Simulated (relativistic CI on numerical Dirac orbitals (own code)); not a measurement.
# Hs10+: sensitivity of the levels to the model

Base calculation: Dirac-Coulomb-Breit CI, KLI orbitals optimised for each configuration, model QED, unscaled Slater integrals.

Configuration list (outside the closed core [Xe] 4f14 5d10): 5f¹²6s²6p⁶, 5f¹³6s²6p⁵, 5f¹²6s²6p⁵6d, 5f¹³6s6p⁶, 5f¹¹6s²6p⁶6d, 5f¹²6s6p⁶6d, 5f¹²6s²6p⁵7s, 5f¹¹6s²6p⁶5g, 5f¹¹6s²6p⁶7s, 5f¹²6s²6p⁵6g, 5f¹²6s6p⁶6f, 5f¹²6s²6p⁵7d, 5f¹³6p⁶6d, 5f¹³6p⁶7s, 5f¹³6p⁶5g, 5f¹⁴6p⁶, 5f¹⁴6p⁵6d, 5f¹⁴6p⁵7s. Double excitations out of closed p, d and f shells are left out; levels of such configurations are missing from the list, as are those of other unlisted configurations, and high levels can miss mixing partners.

Variants: (1) P86 correlation estimate; (2) QED terms removed; (3) only the first 3 configurations. Shifts of the energy above 5f¹³6s²6p⁵ ³F4, in cm⁻¹, for the lowest level and the first level of each name with at least 55 % of one term (blank where a level changes its place among those of its configuration and J or its character, or is not in the variant):

```tsv
Level	Base	Δ(1)	Δ(2)	Δ(3)
5f¹³6s²6p⁵ ³F4	0	0	0	0
5f¹³6s²6p⁵ ³G5	4048	-8	+6	-66
5f¹³6s²6p⁵ ¹D2	19784	0	+2	+10
5f¹³6s²6p⁵ ³F3	32862	-4	-117	+27
5f¹³6s²6p⁵ ³D1	50429	-8	-116	+10
5f¹²6s²6p⁶ ³H6	94483	+2076	-869	-217
5f¹²6s²6p⁶ ³F4	100794	+2056	-857	-164
5f¹²6s²6p⁶ ³H5	128731	+2076	-990	-219
5f¹²6s²6p⁶ ³F3	136570	+2070	-986	-112
5f¹²6s²6p⁶ ³P0	147931	+2078	-885	+475
5f¹²6s²6p⁶ ³P2	153518	+2075	-991	+122
5f¹²6s²6p⁶ ¹I6	160107	+2077	-984	+114
5f¹²6s²6p⁶ ³P1	165189	+2078	-988	+307
5f¹²6s²6p⁶ ³H4	168252	+2067	-1108	-207
5f¹²6s²6p⁶ ¹S0	231084	+2078	-1086	+790
5f¹³6s²6p⁵ ³D3	306420	-3	+149	+230
5f¹³6s²6p⁵ ³G3	335906	-6	+27	+130
5f¹²6s²6p⁵6d ⁵G°6	430797	+4991	-365	+239
5f¹²6s²6p⁵6d ⁵L°10	469811	+4988	-425	+258
```

At this charge transitions that keep the count of f electrons are usually good to a few per cent. Terms inside the open d or f shell come out 10 to 20 % too wide with unscaled integrals. Levels and lines within the n = 5 or 6 shells can be off by up to 10 % or somewhat more, and those that change n by about 2 %, since core polarisation is missing. Levels that differ in their count of f electrons can be misplaced by several ten thousand cm⁻¹, since the correlation energy of f electrons is missing or only estimated; rates across such gaps can be off by orders of magnitude. The computed lowest level isn't the tabulated ground level, which NIST ASD gives as 5f12 3H6; for such ions that label comes from theory and may be the wrong one.

Ionisation energy from one configuration of each of the two ions, the ground ones as tabulated or assumed: base 203.096 eV; P86 correlation estimate 204.996 eV; QED terms removed 203.02 eV. The NIST ASD value (theoretical) is 206.1 ± 2.4 eV.

LS names give the leading component of a level, which can be under half, so a name can repeat, a term be missing and a line seem to break the LS rules.

Cost: 4 timed runs behind this took 1.1 to 6 s of wall time each, on one thread of Arm Neoverse V1. The hosts were shared with other jobs.
